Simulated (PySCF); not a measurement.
A geometry optimisation, step by step.

Compound: C4H4F2O.
Numbering: `[CH3:1][O:2][C:3]1=[C:4]([F:5])[C@@H:6]1[F:7]` (hydrogens: H8, H9, H10 on C1; H11 on C6)

Method: PySCF 2.14.0, PBE0-D3(BJ)/def2-SVP geometry optimisation, gas phase; density fitting, grid level 1; the optimiser is geomeTRIC in internal coordinates, started from a GFN2-xTB structure with every atom displaced at random (about 0.01 Å). The frame can shift and turn from step to step; on so coarse a grid that alone can change the energy by a few meV, and forces under 0.02 eV/Å are noise.

Step 0: E = -11669.4201 eV, largest atomic force 4.976 eV/Å
```
atom  x, y, z in Å  |  force x, y, z in eV/Å
C1      1.838   -0.175   -0.280   -0.877   1.627   0.638
O2      0.907    0.936   -0.159   -0.081  -0.582   0.006
C3     -0.382    0.614   -0.092    4.435  -0.924  -0.349
C4     -1.592    0.933    0.016   -4.853   1.067   0.276
F5     -2.573    1.846    0.094    1.167  -0.808  -0.064
C6     -1.348   -0.510   -0.007    0.101   0.691   1.022
F7     -1.405   -1.239    1.181    0.036   0.221  -0.311
H8      2.820    0.256   -0.067    0.101  -0.098   0.059
H9      1.800   -0.540   -1.284    0.073  -0.537  -1.036
H10     1.571   -0.950    0.430   -0.003  -0.417   0.351
H11    -1.599   -1.198   -0.806   -0.099  -0.239  -0.593
```

Step 1: E = -11669.4667 eV, largest atomic force 2.628 eV/Å
```
atom  x, y, z in Å  |  force x, y, z in eV/Å
C1      1.707   -0.500   -0.333    0.070  -0.262  -0.144
O2      1.078    0.744   -0.099   -0.283   0.117   0.041
C3     -0.234    0.697   -0.023   -1.320  -0.235  -0.304
C4     -1.438    1.206    0.164    2.522   0.726   0.131
F5     -1.993    2.323    0.534   -1.090   0.184   0.031
C6     -1.418   -0.214   -0.068    0.126  -0.651  -0.013
F7     -1.543   -1.094    0.994   -0.157  -0.158   0.057
H8      2.775   -0.330   -0.175    0.154  -0.046   0.021
H9      1.555   -0.853   -1.374   -0.058   0.117   0.224
H10     1.345   -1.267    0.375    0.015   0.092  -0.096
H11    -1.812   -0.735   -0.961    0.020   0.117   0.052
```

Step 2: E = -11669.5609 eV, largest atomic force 0.814 eV/Å
```
atom  x, y, z in Å  |  force x, y, z in eV/Å
C1      1.715   -0.504   -0.342   -0.019  -0.044  -0.093
O2      1.090    0.746   -0.096    0.071   0.181   0.093
C3     -0.219    0.708   -0.007   -0.234  -0.566   0.059
C4     -1.404    1.228    0.180    0.642   0.353   0.355
F5     -2.067    2.316    0.493   -0.255  -0.275  -0.206
C6     -1.385   -0.215   -0.032   -0.496  -0.141  -0.246
F7     -1.624   -1.116    0.996    0.317   0.320   0.083
H8      2.793   -0.358   -0.203   -0.036   0.037   0.015
H9      1.528   -0.839   -1.376    0.000   0.001   0.036
H10     1.350   -1.268    0.362    0.004   0.006   0.004
H11    -1.753   -0.721   -0.941    0.006   0.128  -0.099
```

Step 3: E = -11669.5983 eV, largest atomic force 0.393 eV/Å
```
atom  x, y, z in Å  |  force x, y, z in eV/Å
C1      1.721   -0.509   -0.345   -0.013   0.094   0.028
O2      1.089    0.730   -0.057    0.187   0.025   0.037
C3     -0.221    0.685    0.006    0.192   0.005  -0.175
C4     -1.388    1.235    0.177   -0.346   0.106   0.152
F5     -2.120    2.292    0.455    0.194  -0.266  -0.139
C6     -1.397   -0.212   -0.040   -0.002   0.221   0.230
F7     -1.574   -1.064    1.038   -0.111  -0.076  -0.149
H8      2.798   -0.369   -0.184   -0.087   0.030  -0.005
H9      1.541   -0.799   -1.389    0.020  -0.052  -0.102
H10     1.345   -1.300    0.321   -0.008  -0.046   0.055
H11    -1.770   -0.713   -0.949   -0.025  -0.040   0.067
```

Step 4: E = -11669.6070 eV, largest atomic force 0.216 eV/Å
```
atom  x, y, z in Å  |  force x, y, z in eV/Å
C1      1.728   -0.508   -0.348    0.014   0.035   0.024
O2      1.094    0.728   -0.060    0.024  -0.034  -0.008
C3     -0.217    0.675    0.008    0.045   0.042  -0.052
C4     -1.383    1.232    0.180   -0.104   0.021   0.188
F5     -2.103    2.294    0.440    0.037  -0.049  -0.080
C6     -1.409   -0.210   -0.026   -0.009  -0.014  -0.031
F7     -1.618   -1.076    1.032   -0.007   0.051  -0.010
H8      2.801   -0.351   -0.190    0.010  -0.018  -0.008
H9      1.553   -0.807   -1.393   -0.003  -0.005  -0.019
H10     1.364   -1.299    0.326    0.001  -0.007   0.007
H11    -1.789   -0.703   -0.936   -0.007  -0.021  -0.011
```

Step 5: E = -11669.6082 eV, largest atomic force 0.091 eV/Å
```
atom  x, y, z in Å  |  force x, y, z in eV/Å
C1      1.732   -0.508   -0.350   -0.016   0.010   0.002
O2      1.097    0.726   -0.057   -0.003  -0.026   0.000
C3     -0.216    0.673    0.012    0.005   0.017  -0.018
C4     -1.382    1.231    0.184    0.035  -0.024   0.081
F5     -2.103    2.293    0.430   -0.016   0.031  -0.051
C6     -1.410   -0.210   -0.024   -0.049   0.015  -0.015
F7     -1.641   -1.063    1.039    0.031  -0.017  -0.004
H8      2.806   -0.353   -0.194    0.011  -0.002  -0.001
H9      1.556   -0.805   -1.396   -0.003   0.000   0.009
H10     1.371   -1.303    0.322    0.003   0.003  -0.003
H11    -1.788   -0.705   -0.934    0.001  -0.009   0.002
```

Step 6: E = -11669.6090 eV, largest atomic force 0.090 eV/Å
```
atom  x, y, z in Å  |  force x, y, z in eV/Å
C1      1.731   -0.511   -0.349   -0.018  -0.011  -0.009
O2      1.098    0.723   -0.054   -0.021   0.003   0.000
C3     -0.214    0.675    0.016    0.001   0.000  -0.015
C4     -1.380    1.234    0.187    0.045  -0.062   0.047
F5     -2.103    2.298    0.416   -0.023   0.059  -0.018
C6     -1.411   -0.206   -0.020    0.015   0.003  -0.042
F7     -1.639   -1.063    1.040    0.001  -0.009   0.021
H8      2.806   -0.359   -0.198    0.000   0.008   0.001
H9      1.550   -0.807   -1.396    0.000  -0.001   0.014
H10     1.371   -1.306    0.323    0.000   0.005  -0.004
H11    -1.787   -0.702   -0.931    0.001   0.006   0.005
```

Step 7: E = -11669.6094 eV, largest atomic force 0.042 eV/Å
```
atom  x, y, z in Å  |  force x, y, z in eV/Å
C1      1.728   -0.514   -0.350    0.012  -0.018  -0.002
O2      1.100    0.722   -0.057   -0.017   0.017  -0.007
C3     -0.212    0.675    0.017   -0.020   0.002   0.001
C4     -1.377    1.236    0.191    0.017  -0.035   0.016
F5     -2.098    2.304    0.409   -0.006   0.028  -0.003
C6     -1.410   -0.204   -0.019    0.028   0.005  -0.028
F7     -1.637   -1.063    1.040   -0.007  -0.006   0.014
H8      2.804   -0.362   -0.206   -0.002   0.000  -0.002
H9      1.540   -0.815   -1.393   -0.001  -0.001   0.005
H10     1.372   -1.305    0.329   -0.001   0.002   0.000
H11    -1.786   -0.698   -0.931   -0.002   0.005   0.007
```

Step 8: E = -11669.6097 eV, largest atomic force under 0.02 eV/Å
```
atom  x, y, z in Å  |  force x, y, z in eV/Å
C1      1.726   -0.518   -0.350    0.009  -0.012   0.006
O2      1.100    0.722   -0.066    0.002   0.013  -0.013
C3     -0.211    0.676    0.016   -0.012  -0.007   0.013
C4     -1.374    1.238    0.197   -0.004   0.008  -0.003
F5     -2.092    2.309    0.412    0.005  -0.008   0.004
C6     -1.410   -0.201   -0.019    0.015   0.003  -0.011
F7     -1.635   -1.064    1.037   -0.004   0.002   0.004
H8      2.804   -0.365   -0.217   -0.004   0.002  -0.002
H9      1.530   -0.832   -1.388   -0.002   0.000  -0.003
H10     1.375   -1.301    0.341   -0.001   0.001   0.001
H11    -1.790   -0.690   -0.932   -0.004   0.000   0.004
```

Problem. Summarise the path.

Solution. The energy falls by 0.1896 eV from step 0 to step 8; nine tenths of that is first reached at step 3. It falls at every step. The largest force goes from 4.976 to under 0.02 eV/Å. Among the bonds C3=C4 changes most, from 1.257 to 1.304 Å; the atoms move by 0.061 Å rms after alignment.

Problem. Follow the three bonds and two angles with the largest change from start to end.

Solution. 
| step | E above end (eV) | largest force (eV/Å) | C3=C4 (Å) | C1–O2 (Å) | C4–F5 (Å) | F5–C4–C6 (°) | O2–C1–H9 (°) |
| --- | --- | --- | --- | --- | --- | --- | --- |
| 0 | 0.1896 | 4.976 | 1.257 | 1.455 | 1.342 | 142.5 | 108.4 |
| 1 | 0.1429 | 2.628 | 1.321 | 1.414 | 1.301 | 154.1 | 112.0 |
| 2 | 0.0488 | 0.814 | 1.307 | 1.418 | 1.312 | 149.5 | 110.9 |
| 3 | 0.0114 | 0.393 | 1.301 | 1.420 | 1.315 | 145.3 | 110.5 |
| 4 | 0.0027 | 0.216 | 1.303 | 1.419 | 1.309 | 145.2 | 111.0 |
| 5 | 0.0014 | 0.091 | 1.304 | 1.419 | 1.307 | 145.1 | 111.0 |
| 6 | 0.0007 | 0.090 | 1.304 | 1.418 | 1.306 | 145.0 | 111.0 |
| 7 | 0.0003 | 0.042 | 1.304 | 1.417 | 1.307 | 145.1 | 111.0 |
| 8 | 0.0000 | under 0.02 | 1.304 | 1.418 | 1.308 | 145.2 | 111.0 |

What follows is the cost of the whole optimisation. The run took 43 s wall on one thread, Arm Neoverse V1 (aarch64), shared host with 32 logical CPUs at a one-minute load of 12, and the process peaked at 0.50 GiB of memory.
